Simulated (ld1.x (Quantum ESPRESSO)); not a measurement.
**PBE PAW dataset for thulium, scalar-relativistic all-electron reference.**

thulium (Tm), PAW, made with ld1.x (Quantum ESPRESSO) 7.5 (PBE, scalar-relativistic). Core [Kr] 4d10, reference 4f12 5s2 5p6 5d0 6s0 6p0 (charge +3). Waves: 5s (bound): rcut 1.70, rcutus 2.05 bohr; 6s (bound, empty): rcut 1.70, rcutus 2.05 bohr; 5p (bound): rcut 2.40, rcutus 2.60 bohr; 6p (bound, empty): rcut 2.40, rcutus 2.60 bohr; 5d (bound, empty): rcut 2.30, rcutus 2.65 bohr; 5d channel at -0.75 Ry: rcut 2.30, rcutus 2.65 bohr; 4f (bound): rcut 0.70, rcutus 0.75 bohr; 4f channel at -1.15 Ry: rcut 0.70, rcutus 0.75 bohr. Local part: all-electron potential smoothed inside 1.85 bohr (lloc = -1). Core correction: a·sin(br)/r model core, default radius (core density twice the valence density). Augmentation charge: BESSEL, radius 0.60 bohr.

All-electron outer shells of the reference configuration (PBE, scalar-relativistic, ld1.x):

```tsv
shell	level (eV)	outermost node (bohr)	outermost maximum (bohr)
4p	-360.08	0.26	0.49
4d	-205.19	0.24	0.50
5s	-83.87	0.59	1.08
5p	-56.24	0.63	1.23
4f	-35.74	–	0.49
5d	-25.03	0.71	1.70
6s	-23.96	1.43	2.69
6p	-17.88	1.68	3.21
```

Question: Is the overlap operator S = 1 + Σ q|β⟩⟨β| positive definite (Bessel basis up to 400 Ry)?

Answer: No: its lowest eigenvalue is -0.277, in the d channel, so the generalised eigenproblem breaks down once the basis is large enough.

Test run stopped at test 1 of 7 (negative rho).

The ghost test of this file was not conclusive. Its overlap operator is not positive definite in a basis up to 400 Ry (lowest eigenvalue d -0.28), so the file is unfit for use: the generalised eigenproblem breaks down once the basis is large enough, and its test numbers describe a broken file.

Cost: the run behind this needed 2.1 s (wall time) on one thread (processor not recorded).
